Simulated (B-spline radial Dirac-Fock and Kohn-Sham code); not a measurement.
Calculated with a radial atomic solver, using Dirac-Fock (average of configuration) total-energy differences with a finite nucleus, the Breit interaction including its frequency dependence, and self-energy and vacuum-polarisation corrections. Electron correlation is not included.

Question: An atom or ion in its tabulated ground configuration has these computed binding energies (the last is its least bound level). Which is it?

| level | binding energy (eV) |
| --- | --- |
| K | 26423.4 |
| L1 | 6082.8 |
| L2,3 | 5852.4 |

Answer: Rh³⁹⁺: Z = 45 with 6 electrons, [He] 2s2 2p2. The hydrogen-like estimate √(E/Ry) = 44.1 for the K level lies 0.9 below Z (screening lowers it, relativity raises it); the outermost level, at 5852.4 eV, fixes the charge.

Question: Identify the element and charge state from the binding energies below (tabulated ground configuration; the least bound level is included).

```tsv
level	binding energy (eV)
K	24402.0
L2	3384.1
M1	725.1
M2	614.6
N2	106.7
N3	102.1
N4,5	47.68
```

Answer: Pd³⁺: Z = 46 with 43 electrons, [Kr] 4d7. The hydrogen-like estimate √(E/Ry) = 42.3 for the K level lies 3.7 below Z (screening lowers it, relativity raises it); the outermost level, at 47.68 eV, fixes the charge.

Question: Identify the element and charge state from the binding energies below (tabulated ground configuration; the least bound level is included).

| level | binding energy (eV) |
| --- | --- |
| 1s | 101730.8 |
| 2s | 21320.7 |
| 2p3/2 | 17876.6 |
| 3p1/2 | 7250.6 |
| 3p3/2 | 6596.7 |
| 3d5/2 | 5981.5 |
| 4s | 3699.2 |

Answer: Rn⁵⁶⁺: Z = 86 with 30 electrons, [Ar] 3d10 4s2. The hydrogen-like estimate √(E/Ry) = 86.5 for the K level lies 0.5 above Z (screening lowers it, relativity raises it); the outermost level, at 3699.2 eV, fixes the charge.

Question: Identify the element and charge state from the binding energies below (tabulated ground configuration; the least bound level is included).

```
level  binding energy (eV)
   1s              23539.1
   2s               4598.3
2p1/2               4347.3
   3s               1695.4
   3p               1587.1
```

Answer: Ru²⁸⁺: Z = 44 with 16 electrons, [Ne] 3s2 3p4. The hydrogen-like estimate √(E/Ry) = 41.6 for the K level lies 2.4 below Z (screening lowers it, relativity raises it); the outermost level, at 1587.1 eV, fixes the charge.
